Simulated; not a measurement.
The uranium ion U20+, 72 electrons, occupied as [Xe] 4f14 5d4.

Calculated with a radial shooting solver on a logarithmic mesh with Libxc functionals: Dirac Kohn-Sham, LB94 model potential, spin-unpolarised, spherical densities, finite nucleus; open shells fill j = l - 1/2 first; Fermi nuclear charge, rms radius 5.8571 fm.

Energy parts (eV):
| part | energy |
|---|---|
| kinetic | 932311.78 |
| electron-nucleus | -1931613.88 |
| Hartree | 251942.77 |
(The LB94 potential has no energy functional, so no total or exchange-correlation energy is given.)

Orbitals (lengths in bohr, moments of r in powers of bohr; r(max) is where P^2 peaks):
orbital  occ.  eigenvalue (eV)    r(max)  small-component weight
1s1/2       2        -116446.5  0.008124                1.27e-01
2s1/2       2        -22135.54   0.04852                3.01e-02
2p1/2       2        -21400.44   0.03456                3.03e-02
2p3/2       4        -17545.50   0.04353                2.56e-02
3s1/2       2        -5924.442    0.1369                1.03e-02
3p1/2       2        -5581.443    0.1266                1.03e-02
3p3/2       4        -4693.207    0.1444                8.93e-03
3d3/2       4        -4136.784    0.1110                8.83e-03
3d5/2       6        -3956.146    0.1157                8.48e-03
4s1/2       2        -1830.532    0.3047                3.74e-03
4p1/2       2        -1674.685    0.3003                3.66e-03
4p3/2       4        -1442.957    0.3349                3.12e-03
4d3/2       4        -1190.465    0.3224                2.93e-03
4d5/2       6        -1147.507    0.3324                2.80e-03
4f5/2       6        -816.2326    0.2814                2.48e-03
4f7/2       8        -804.8222    0.2858                2.43e-03
5s1/2       2        -723.0504    0.6227                1.32e-03
5p1/2       2        -659.9632    0.6375                1.24e-03
5p3/2       4        -597.4590    0.7033                1.07e-03
5d3/2       4        -500.1403    0.7440                9.31e-04
5d5/2       0        -489.4811    0.7631                8.97e-04

The highest occupied level is 5d3/2 at -500.14 eV. Summed over all electrons, <r^2> = 11.96 bohr^2, which gives a Langevin (diamagnetic) susceptibility term of -9.47 x 10^-6 cm^3/mol.

The calculation behind this took 0.3 s of wall time on one thread (processor not recorded).
